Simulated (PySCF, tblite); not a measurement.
Isomers of C6H7ClOSi, one GFN2-xTB conformer each. Single-point energies are computed at PBE0/pcSseg-1 (PySCF, gas phase, no added dispersion term), electronic only.

| SMILES | GFN2-xTB relative energy (kJ/mol) |
| --- | --- |
| C#CC(=O)/C(Cl)=C/[SiH2]C | 337.3 |
| CC(=O)C1=CC=C(Cl)[SiH2]1 | 167.2 |
| [SiH3]OC1=CC=C/C1=C\Cl | 0.0 |

Conformers: `[CH:1]#[C:2][C:3](=[O:4])/[C:5]([Cl:6])=[CH:7]/[SiH2:8][CH3:9]` with C2–C3–C5–Cl6 -3°, C5–C7–Si8–C9 -73°; `[CH3:1][C:2](=[O:3])[C:4]1=[CH:5][CH:6]=[C:7]([Cl:8])[SiH2:9]1` with C1–C2–C4–C5 0°; `[SiH3:1][O:2][C:3]1=[CH:4][CH:5]=[CH:6]/[C:7]1=[CH:8]\[Cl:9]` with Si1–O2–C3–C4 0°.

What does PBE0/pcSseg-1 give for the same structures?

```json
{"SMILES": "CC(=O)C1=CC=C(Cl)[SiH2]1", "PBE0/pcSseg-1 E (Eh)": "-1057.03700", "PBE0/pcSseg-1 (kJ/mol)": "0.0", "GFN2-xTB (kJ/mol)": "167.2", "point group": "Cs"}
{"SMILES": "[SiH3]OC1=CC=C/C1=C\\Cl", "PBE0/pcSseg-1 E (Eh)": "-1057.03369", "PBE0/pcSseg-1 (kJ/mol)": "8.7", "GFN2-xTB (kJ/mol)": "0.0", "point group": "Cs"}
{"SMILES": "C#CC(=O)/C(Cl)=C/[SiH2]C", "PBE0/pcSseg-1 E (Eh)": "-1056.96959", "PBE0/pcSseg-1 (kJ/mol)": "177.0", "GFN2-xTB (kJ/mol)": "337.3", "point group": "C1"}
```

GFN2-xTB puts [SiH3]OC1=CC=C/C1=C\Cl lowest instead; measured from each level's own lowest isomer, the values differ by up to 167.2 kJ/mol (CC(=O)C1=CC=C(Cl)[SiH2]1: 167.2 against 0.0). As drawn, the highest has a C≡C bond, which the lowest lacks. Neighbours about 10 kJ/mol apart or less (CC(=O)C1=CC=C(Cl)[SiH2]1 and [SiH3]OC1=CC=C/C1=C\Cl) can change places with a better method, another conformer or zero-point energy.

Which frontier levels, dipoles and rotational constants go with these structures?

| SMILES | HOMO (eV, PBE0/pcSseg-1) | LUMO (eV) | dipole (D) | A, B, C (MHz) |
| --- | --- | --- | --- | --- |
| CC(=O)C1=CC=C(Cl)[SiH2]1 | -6.95 | -2.61 | 2.88 | 3228, 612.8, 519.9 |
| [SiH3]OC1=CC=C/C1=C\Cl | -6.02 | -2.07 | 1.70 | 2025, 659.0, 500.1 |
| C#CC(=O)/C(Cl)=C/[SiH2]C | -7.89 | -2.80 | 2.07 | 2235, 671.0, 557.7 |

What happens when harmonic zero-point energies from GFN2-xTB frequencies are added?

```csv
SMILES,ZPE (kJ/mol),electronic (kJ/mol),with ZPE (kJ/mol)
CC(=O)C1=CC=C(Cl)[SiH2]1,280.4,0.0,0.0
[SiH3]OC1=CC=C/C1=C\Cl,275.8,8.7,4.1
C#CC(=O)/C(Cl)=C/[SiH2]C,270.0,177.0,166.5
```

The zero-point energies span 10.4 kJ/mol. The order is unchanged.

Wall times with 16 atoms in the input: PBE0/pcSseg-1 NMR shielding in PySCF (3 runs), 36 to 65 s each. They ran on one thread of various Arm Neoverse and Intel Xeon processors. Each time covers all that its run computed. The hosts were shared, so the times are rough.
